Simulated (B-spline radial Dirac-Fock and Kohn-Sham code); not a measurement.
# Ionisation of each subshell: Tm³⁺

System: Tm³⁺, [Xe] 4f12, inside a Watson sphere of charge -3 and radius 1.8 Å (a model of the Madelung potential; inside it an electron's potential energy is raised by 24.0 eV); nuclear rms radius 5.2256 fm (A = 169).

The run's input, task.json:

```json
{"items": [{
  "Z": 69,
  "q": 3,
  "cfg": [[1, 0, 2], [2, 0, 2], [2, 1, 6], [3, 0, 2], [3, 1, 6], [3, 2, 10], [4, 0, 2], [4, 1, 6], [4, 2, 10], [4, 3, 12], [5, 0, 2], [5, 1, 6]],
  "A": 169,
  "rrms": 5.2256,
  "watson": [-3, 1.8],
  "do": ["binding"]
}]}
```

Launch: `python xray_run.py task.json out`

Model: multi-electron Dirac-Fock with separately optimised hole states, Breit and Lamb-shift corrections added in first order. Program: an atomic code on a B-spline grid. Correlation and solid-state effects are left out. Energies are counted from the vacuum level.

All terms are in eV, carry their sign (relaxation lowers the binding energy) and add up to the binding energy; ⟨r⟩ is the mean radius of the orbital in the initial state.

| subshell | −ε (Koopmans) | relaxation | Breit | self-energy | vacuum polarisation | binding energy | ⟨r⟩ (bohr) |
| --- | --- | --- | --- | --- | --- | --- | --- |
| K | 59758.7 | -83.00 | -181.86 | -114.96 | 20.24 | 59399.1 | 0.020 |
| L1 | 10217.1 | -48.93 | -19.68 | -16.00 | 2.63 | 10135.1 | 0.084 |
| L2 | 9715.7 | -53.14 | -32.63 | 0.20 | 0.07 | 9630.2 | 0.070 |
| L3 | 8733.2 | -50.60 | -20.29 | -1.04 | -0.10 | 8661.2 | 0.078 |
| M1 | 2360.0 | -27.24 | -3.45 | -3.61 | 0.58 | 2326.2 | 0.220 |
| M2 | 2139.8 | -28.10 | -5.94 | -0.02 | 0.02 | 2105.8 | 0.210 |
| M3 | 1928.7 | -26.82 | -3.40 | -0.25 | -0.03 | 1898.2 | 0.224 |
| M4 | 1558.4 | -29.19 | -2.48 | 0.27 | -0.03 | 1527.0 | 0.197 |
| M5 | 1512.8 | -28.71 | -1.53 | 0.14 | -0.03 | 1482.7 | 0.202 |
| N1 | 500.6 | -10.82 | -0.69 | -0.85 | 0.14 | 488.4 | 0.498 |
| N2 | 410.7 | -10.53 | -1.19 | 0.00 | 0.00 | 399.0 | 0.507 |
| N3 | 362.5 | -9.59 | -0.60 | -0.05 | -0.01 | 352.3 | 0.537 |
| N4 | 213.8 | -8.96 | -0.31 | 0.06 | -0.01 | 204.6 | 0.565 |
| N5 | 204.9 | -8.63 | -0.12 | 0.04 | -0.01 | 196.1 | 0.576 |
| N6,7 | 23.78 | -6.37 | 0.12 | 0.03 | 0.00 | 17.55 | 0.734 |
| O1 | 71.57 | -1.30 | -0.10 | -0.13 | 0.02 | 70.06 | 1.229 |
| O2 | 43.64 | -1.09 | -0.14 | 0.01 | 0.00 | 42.42 | 1.360 |
| O3 | 37.05 | -0.88 | -0.06 | 0.00 | 0.00 | 36.11 | 1.453 |

For the deepest level, K (1s), the Breit terms make up -0.306 % of the binding energy, QED -0.159 % and orbital relaxation -0.140 %.

Spin-orbit splittings: 2p 969.0 eV, 3p 207.6 eV, 3d 44.32 eV, 4p 46.70 eV, 4d 8.48 eV, 5p 6.31 eV.

Values without a named source are computed, but for edge energies of neutral atoms, which are taken from tables.
